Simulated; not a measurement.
All-electron atom: Sm III in [Xe] 4f(5/2: 5, 7/2: 0) 5d(3/2: 1, 5/2: 0) (not the ground configuration).

Method: Dirac Kohn-Sham, PBE, spin-unpolarised, spherical densities, finite nucleus; Fermi nuclear charge, rms radius 5.0819 fm; computed with a radial shooting solver on a logarithmic mesh with Libxc functionals.

Energy parts (eV):
| part | energy |
|---|---|
| total | -283899.44 |
| kinetic | 307799.04 |
| electron-nucleus | -694454.53 |
| Hartree | 109170.84 |
| exchange-correlation | -6414.79 |

Orbitals (lengths in bohr, moments of r in powers of bohr; r(max) is where P^2 peaks; r(90%) holds 90 % of the orbital's charge):
| orbital | occ. | eigenvalue (eV) | r(max) | <1/r> | r(90%) | small-component weight |
|---|---|---|---|---|---|---|
| 1s1/2 | 2 | -46645.43 | 0.01449 | 68.81 | 0.0411 | 5.31e-02 |
| 2s1/2 | 2 | -7635.398 | 0.08231 | 16.35 | 0.150 | 1.17e-02 |
| 2p1/2 | 2 | -7238.579 | 0.06237 | 16.33 | 0.133 | 1.17e-02 |
| 2p3/2 | 4 | -6635.785 | 0.06800 | 14.56 | 0.142 | 1.09e-02 |
| 3s1/2 | 2 | -1689.055 | 0.2339 | 5.944 | 0.374 | 3.66e-03 |
| 3p1/2 | 2 | -1518.209 | 0.2209 | 5.859 | 0.367 | 3.60e-03 |
| 3p3/2 | 4 | -1396.175 | 0.2329 | 5.412 | 0.385 | 3.38e-03 |
| 3d3/2 | 4 | -1099.744 | 0.1858 | 5.285 | 0.357 | 3.25e-03 |
| 3d5/2 | 6 | -1073.247 | 0.1891 | 5.173 | 0.362 | 3.19e-03 |
| 4s1/2 | 2 | -351.7757 | 0.5396 | 2.480 | 0.831 | 1.15e-03 |
| 4p1/2 | 2 | -286.2036 | 0.5453 | 2.374 | 0.862 | 1.08e-03 |
| 4p3/2 | 4 | -259.3041 | 0.5708 | 2.224 | 0.903 | 1.00e-03 |
| 4d3/2 | 4 | -151.3034 | 0.5820 | 2.007 | 0.994 | 8.45e-04 |
| 4d5/2 | 6 | -146.4761 | 0.5903 | 1.970 | 1.01 | 8.25e-04 |
| 5s1/2 | 2 | -59.9738 | 1.250 | 0.9602 | 1.99 | 2.50e-04 |
| 5p1/2 | 2 | -41.9471 | 1.362 | 0.8497 | 2.26 | 2.00e-04 |
| 5p3/2 | 4 | -38.1561 | 1.434 | 0.7972 | 2.39 | 1.80e-04 |
| 4f5/2 | 5 | -21.5045 | 0.6032 | 1.435 | 1.57 | 4.72e-04 |
| 4f7/2 | 0 | -20.9107 | 0.6079 | 1.420 | 1.59 | 4.64e-04 |
| 5d3/2 | 1 | -15.2707 | 1.917 | 0.5380 | 3.67 | 8.39e-05 |
| 5d5/2 | 0 | -14.9449 | 1.953 | 0.5273 | 3.74 | 8.09e-05 |

The highest occupied level is 5d3/2 at -15.271 eV. The configuration is held as typed, so some empty levels lie below it. The density falls to 0.001 e/bohr^3 at r = 3.75 bohr.

Time and hardware: the run behind this took 0.31 s on one thread (processor not recorded).
